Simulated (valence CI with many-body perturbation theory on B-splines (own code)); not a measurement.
The numbers below are computed, except where a source is named.
**Energy levels of Pa²⁶⁺**

Level of theory: configuration interaction combined with many-body perturbation theory (CI+MBPT): five valence electrons over a frozen Dirac-Fock core [Kr] 4d10 4f14, a basis of 9 s, 9 p, 8 d, 6 f, 3 g, 1 h functions for each j, with the one-electron correlation potential Σ1, the two-electron term Σ2, the three-electron term Σ3, Breit, model QED; selected CI, second order for the rest, scaled by the run's own slope (own B-spline code, finite nucleus).

The last digits are not significant, and no measured levels were compared; by estimate large intervals hold to a few tenths of a per cent, small ones and those within an open d or f shell to about a per cent. The list stops below the first excitations out of the core.

Levels 1 to 10 of 10, with energies above the lowest level, (5s^2 5p1/2^2 5p3/2) J=3/2. "Leading %" is the weight of the configuration and term that name the level; weights of strongly mixed levels are sums over their largest components and can fall short, so below about 35 % the name and the second component can differ from the true leading terms, or belong to a minority configuration. In the jj column 3d3/2^4 stands for four electrons in 3d with j = 3/2.

| No. | Configuration | Term | J | E (cm⁻¹) | Leading % | g | Second component | Leading jj |
| --- | --- | --- | --- | --- | --- | --- | --- | --- |
| 1 | 5s²5p³ | ²P° | 3/2 | 0 | 47 | 1.362 | 26 % 5s²5p³ ²D° | 5s^2 5p1/2^2 5p3/2 (99 %) |
| 2 | 5s²5p³ | ⁴S° | 3/2 | 478990 | 55 | 1.459 | 44 % 5s²5p³ ²D° | 5s^2 5p1/2 5p3/2^2 (99 %) |
| 3 | 5s²5p³ | ²D° | 5/2 | 504920 | 99 | 1.198 |  | 5s^2 5p1/2 5p3/2^2 (99 %) |
| 4 | 5s²5p³ | ²P° | 1/2 | 537960 | 99 | 0.662 |  | 5s^2 5p1/2 5p3/2^2 (99 %) |
| 5 | 5s²5p²5d | ²D | 3/2 | 809720 | 39 | 0.791 | 34 % 5s²5p²5d ⁴F | 5s^2 5p1/2^2 5d3/2 (98 %) |
| 6 | 5s²5p²5d | ²D | 5/2 | 921320 | 25 | 1.256 | 17 % 5s²5p²5d ⁴D | 5s^2 5p1/2^2 5d5/2 (83 %) |
| 7 | 5s5p⁴ | ⁴P | 5/2 | 1008100 | 60 | 1.430 | 22 % 5s5p⁴ ²D | 5s 5p1/2^2 5p3/2^2 (82 %) |
| 8 | 5s²5p³ | ²P° | 3/2 | 1022100 | 52 | 1.308 | 28 % 5s²5p³ ²D° | 5s^2 5p3/2^3 (98 %) |
| 9 | 5s5p⁴ | ²S | 1/2 | 1068900 | 59 | 2.099 | 29 % 5s5p⁴ ⁴P | 5s 5p1/2^2 5p3/2^2 (94 %) |
| 10 | 5s5p⁴ | ²P | 3/2 | 1076800 | 41 | 1.179 | 34 % 5s5p⁴ ²D | 5s 5p1/2^2 5p3/2^2 (90 %) |

The ionisation energy to 5s²5p² ³P0 of the next ion comes out as 770.69 eV (NIST: 790 ± 40 eV (theoretical)). All 10 levels together are meant to be complete up to 1142000 cm⁻¹.

Cost: the run behind this took 68 s of wall time on one thread of Intel Xeon 6975P-C (Granite Rapids). The host was shared with other jobs.
